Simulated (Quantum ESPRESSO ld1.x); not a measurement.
The numbers below are computed, except where a source is named.
Problem. All-electron atom: Fr2+ in [Hg] 6p5 (the NIST ground configuration). Level of theory: non-relativistic Kohn-Sham, LDA (Slater exchange, VWN5 correlation), spin-unpolarised, spherical densities, point nucleus; relativity is left out, which matters for an element this heavy (ld1.x of Quantum ESPRESSO 7.5). Some entries of the table are withheld. Estimate them.

orbital  occ.  eigenvalue (eV)  <r> (bohr)
1s          2       -89357.861     0.01740
2s          2       -15301.125     0.07297
2p          6       -14775.511     0.06156
3s          2        -3769.709      0.1826
3p          6        -3515.217      0.1734
3d         10              (1)      0.1506
4s          2         -909.802      0.3945
4p          6         -795.163      0.3952
4d         10         -581.943      0.3946
4f         14         -289.098      0.3897
5s          2         -192.637      0.8393
5p          6         -150.819      0.8847
5d         10          -79.675         (2)
6s          2          -37.416       1.936
6p          5          -26.693       2.202
7s          0          -10.955       4.344
5f          0           -9.911       2.094

Solution. 
(1) 3d eigenvalue (eV): -3038.423
(2) 5d <r> (bohr): 1.021

Timing: the calculation behind this took 1.3 s of wall time on one thread (processor not recorded).
